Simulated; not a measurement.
Fe V, 22 electrons, occupied as [Ar] 3d4. Calculated with a radial shooting solver on a logarithmic mesh with Libxc functionals: non-relativistic Kohn-Sham, r2SCAN, spin-polarised, spherical densities, point nucleus; open shells are filled with parallel spins first; meta-GGA in the generalised Kohn-Sham scheme.

Normalised radial functions P(r) = r R(r), r in bohr:

r	2p down	3s up	3d up
0.002183	0.0024	0.0628	0.0000
0.002461	0.0031	0.0703	0.0000
0.002753	0.0038	0.0780	0.0000
0.003104	0.0049	0.0872	0.0000
0.0035	0.0062	0.0972	0.0000
0.003946	0.0078	0.1083	0.0000
0.004449	0.0098	0.1205	0.0000
0.004976	0.0122	0.1329	0.0000
0.00561	0.0154	0.1473	0.0000
0.006326	0.0194	0.1629	0.0000
0.007132	0.0244	0.1797	0.0001
0.008042	0.0307	0.1977	0.0001
0.008995	0.0379	0.2153	0.0001
0.01014	0.0475	0.2352	0.0002
0.01143	0.0594	0.2557	0.0002
0.01289	0.0741	0.2767	0.0003
0.01442	0.0909	0.2962	0.0005
0.01626	0.1128	0.3166	0.0007
0.01833	0.1397	0.3357	0.0009
0.02067	0.1724	0.3527	0.0013
0.0233	0.2120	0.3664	0.0018
0.02607	0.2561	0.3753	0.0025
0.02939	0.3122	0.3792	0.0035
0.03314	0.3786	0.3756	0.0049
0.03736	0.4565	0.3629	0.0068
0.04212	0.5469	0.3392	0.0094
0.04712	0.6432	0.3057	0.0126
0.05312	0.7593	0.2562	0.0172
0.0599	0.8884	0.1916	0.0234
0.06753	1.0294	0.1115	0.0316
0.07614	1.1799	0.0165	0.0424
0.08517	1.3257	-0.0838	0.0555
0.09603	1.4828	-0.2003	0.0735
0.1083	1.6338	-0.3207	0.0964
0.1221	1.7708	-0.4374	0.1252
0.1376	1.8846	-0.5410	0.1610
0.154	1.9611	-0.6163	0.2015
0.1736	2.0024	-0.6631	0.2532
0.1957	1.9943	-0.6642	0.3141
0.2207	1.9321	-0.6106	0.3841
0.2488	1.8155	-0.4972	0.4627
0.2783	1.6615	-0.3375	0.5424
0.3138	1.4571	-0.1151	0.6323
0.3538	1.2259	0.1475	0.7242
0.3989	0.9851	0.4298	0.8138
0.4497	0.7523	0.7055	0.8953
0.503	0.5564	0.9330	0.9603
0.5672	0.3810	1.1201	1.0119
0.6395	0.2452	1.2299	1.0390
0.721	0.1465	1.2534	1.0376
0.8064	0.0841	1.2006	1.0097
0.9093	0.0424	1.0780	0.9528
1.025	0.0194	0.9087	0.8714
1.156	0.0079	0.7181	0.7705
1.303	0.0029	0.5302	0.6567
1.458	0.0010	0.3740	0.5456
1.644	0.0003	0.2381	0.4284
1.853	0.0001	0.1388	0.3201
2.089	0.0000	0.0734	0.2261
2.356	0.0000	0.0348	0.1498
2.635	0.0000	0.0156	0.0955
2.971	0.0000	0.0058	0.0545
3.35	0.0000	0.0019	0.0283

2p down: eigenvalue -761.91 eV, 0 radial nodes, <r> = 0.236 bohr, 90 % of the charge inside 0.386 bohr. 3s up: eigenvalue -156.15 eV, 2 radial nodes at r = 0.0776, 0.331 bohr, <r> = 0.801 bohr, 90 % of the charge inside 1.19 bohr. 3d up: eigenvalue -66.143 eV, 0 radial nodes, <r> = 0.906 bohr, 90 % of the charge inside 1.48 bohr.

Time and hardware: the calculation behind this took 0.11 s of wall time on one thread of Intel Xeon Platinum 8488C. The host was shared, so the time is rough.
